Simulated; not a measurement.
Reaction (ligand exchange at a Zr–Se bond): `[OH][Zr]([F])([Cl])[SeH]` + `CCO` → `CC[O][Zr]([OH])([F])[Cl]` + H₂Se

Program: an electronic-structure code. Geometries: PBE0-D4/def2-TZVP. ΔE: electronic, gas phase. CBS: MP2 limit from def2 TZ/QZ plus the TZ coupled-cluster correction, frozen cores. Functionals use def2-TZVPP. B3LYP here is the variant with VWN-RPA as its local correlation; programs differ in this. def2 core potentials past Kr. For Se, Zr outer-core shells are correlated without core-valence functions, which leaves a few kJ/mol of doubt a bond. Scalar relativity is left out up to krypton. One conformer a species, not always the lowest.

```
          level  ΔE (kJ/mol)
      r2SCAN-D4        -44.4
        PBE0-D4        -40.5
        ωB97M-V        -48.9
           PBE0        -39.7
          B3LYP        -50.6
  HF/def2-TZVPP        -52.4
CCSD/def2-TZVPP        -50.8
  MP2/CBS(def2)        -42.6
```

What does CCSD(T)/CBS give? (Best estimate.)

The program gave: -45.2 kJ/mol. The listed levels differ from it by 0.8, 4.7, -3.7, 5.5, -5.4, -7.2, -5.6, 2.6 kJ/mol.

Largest T1 diagnostic among the species: 0.016.

In def2-TZVPP, CCSD(T) changes the Hartree–Fock value by +3.6 kJ/mol (the triples alone add +2.0 kJ/mol) and MP2 changes it by +6.2 kJ/mol.

CCSD(T)/CBS has its own doubt, a few kJ/mol and more with outer-core shells, so smaller differences from it don't rank the levels.

Wall-clock times of runs on species here (3 to 13 atoms): PBE0-D4/def2-TZVPP single point (4 runs), 0.56 to 8 s each on 2 threads, plus one NVIDIA H100 GPU for one of the runs; PBE0-D4/def2-TZVP vibrational analysis (3 runs), 4.5 to 82 s each on 2 threads, plus one NVIDIA H100 GPU for one of the runs. The processor was AMD EPYC 7R13 (where recorded). Some hosts and some GPUs were shared, and the program was a development build.
